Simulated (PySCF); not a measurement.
Compound: C7H12O2.
Geometry (GFN2-xTB, Å), atoms numbered from 1 in this order:
```
atom  x, y, z in Å
C1     2.7708    0.2475    1.3808
O2     1.4907    0.4409    0.8432
C3     1.2462   -0.3488   -0.2985
C4    -0.1643   -0.0871   -0.8024
C5    -0.5435    1.3897   -1.0325
C6    -1.7915    1.1529   -0.2124
O7    -2.8083    1.7632   -0.0558
C8    -1.2984   -0.2082    0.2446
C9    -2.2607   -1.3792    0.1497
H10    2.8492    0.9021    2.2464
H11    2.9176   -0.7935    1.6956
H12    3.5515    0.5055    0.6538
H13    1.9764   -0.1046   -1.0876
H14    1.3610   -1.4163   -0.0493
H15   -0.3503   -0.7070   -1.6805
H16    0.1405    2.0715   -0.5304
H17   -0.6977    1.7214   -2.0571
H18   -0.8900   -0.1275    1.2546
H19   -2.6462   -1.4739   -0.8634
H20   -3.1012   -1.2246    0.8219
H21   -1.7608   -2.3072    0.4203
```

Probes without a nucleus sit at each ring's centroid and 1 Å off its mean plane on both sides; NICS is minus the shielding there, NICSzz its component along the normal. Level: GIAO PBE0/pcSseg-1 (PySCF, non-relativistic, gas phase) on the GFN2-xTB geometry, one conformer.

Ring bond lengths (Å), with Mayer bond orders in brackets: C4–C5 1.542 (0.99), C5–C6 1.512 (1.00), C6–C8 1.518 (0.93), C8–C4 1.548 (0.92).

**Question.** What do the NICS probes read (ppm)?

**Answer.** 
```json
{"ring": "C4–C5–C6–C8", "type": "4-membered carbocycle; formal bonds all single", "NICS(0)": "5.6", "NICS(1), two faces": "-1.3 / -1.8", "NICS(1)zz, two faces": "-0.2 / 1.1", "rms pucker (Å)": "0.07", "centre to ring atoms, mean (Å)": "1.08"}
```

**Question.** What can be read from them?

**Answer.** 
- C4–C5–C6–C8: mean NICS(1)zz 0.5 ppm, near zero. C4, C5, C8 have four or more neighbours; no verdict on aromaticity is drawn. NICS(0) lies 7 ppm above the mean NICS(1).

**Question.** At the first NICS(1) probe listed for ring C4–C5–C6–C8, 1 Å off the ring, what do the in-plane components average?

**Answer.** The isotropic value is a third of the trace: (3 × -1.3 − (-0.2))/2 = -1.9 ppm.

The run took 37 s of wall time on one thread of an Arm Neoverse V1, no GPU, shared host, and the process peaked at 0.95 GiB of memory. This is the whole shielding run at PBE0/pcSseg-1, SCF included.
